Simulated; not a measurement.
Reactions of BH7OSi2 (`B[SiH2][SiH2]O`).

Gas-phase electronic energies from the program, PBE0-D4/def2-TZVP geometries. CCSD(T)/CBS is the MP2 limit (def2-TZVPP, def2-QZVPP) plus CCSD(T) − MP2 in def2-TZVPP, frozen cores. This one scheme is used for every species, atoms too. DFT in def2-TZVPP. Open shells (•) are unrestricted, without spin–orbit coupling. Spin–orbit coupling would lower the free atoms: a little for B, O, Si. Bonds to Br, Ga are less sure, by a few kJ/mol each and by 10 to 20 or more in all where they break to atoms, as the def2 sets lack core-valence functions. Scalar relativity is left out up to krypton. Each species was taken in one conformer, which may not be the lowest. Close contacts that the SMILES don't draw, and that count in the energies: Ga···O 2.24 Å in `O[SiH2][CH2][GaH2]`.

| reaction | B2PLYP (kcal/mol) | PBE0-D4 (kcal/mol) | CCSD(T)/CBS(def2) (kcal/mol) |
| --- | --- | --- | --- |
| `B[SiH2][SiH2]O` + `[SiH3][SiH2][CH2][GaH2]` → `B[SiH2][SiH2][SiH3]` + `O[SiH2][CH2][GaH2]` | -10.5 | -11.4 | -11.6 |
| `B[SiH2][SiH2]O` + HBr → `B[SiH2]Br` + silanol | -22.2 | -18.7 | -21.9 |
| `B[SiH2][SiH2]O` + `O[BH][AlH2]` → `B[SiH2][B](O)[AlH2]` + silanol | 5.6 | 3.2 | 5.1 |
| `B[SiH2][SiH2]O` + `O[SiH2]F` → `B[SiH2]O[SiH2]F` + silanol | -24.3 | -18.6 | -23.5 |
| `B[SiH2][SiH2]O` + `O=CO` → `O=CO[SiH2][SiH2]O` + BH₃ | -23.8 | -19.6 | -23.9 |
| `B[SiH2][SiH2]O` → B• + 7 H• + O• + 2 Si• | 827.0 | 829.5 | 837.9 |
| `B[SiH2][SiH2]O` + `CSP` → `B[SiH2][SiH3]` + `OCSP` | 37.9 | 35.4 | 37.9 |
| `B[SiH2][SiH2]O` + `C=C(N)O` → `BOC(=C)N` + `O[SiH2][SiH3]` | -34.8 | -31.4 | -33.4 |
| `B[SiH2][SiH2]O` + H₂ → `O[SiH2][SiH3]` + BH₃ | -8.1 | -4.7 | -6.6 |
| `B[SiH2][SiH2]O` + H₂ → `B[SiH2][SiH3]` + H₂O | 13.5 | 11.8 | 12.9 |

Largest T1 diagnostic: 0.020, for `B[SiH2][B](O)[AlH2]`.

Wall times of runs on species here (2 to 13 atoms): PBE0-D4/def2-TZVPP single point (22 runs), 0.05 to 7 s each on 2 to 4 threads, plus one NVIDIA H100 GPU for one of the runs; PBE0-D4/def2-TZVP vibrational analysis (17 runs), 0.15 s to 4.5 min each on 2 to 4 threads, plus one NVIDIA H100 GPU for one of the runs. They ran on various AMD EPYC, Arm Neoverse and Intel Xeon processors (where recorded). Some hosts and some GPUs were shared, and the program was a development build.
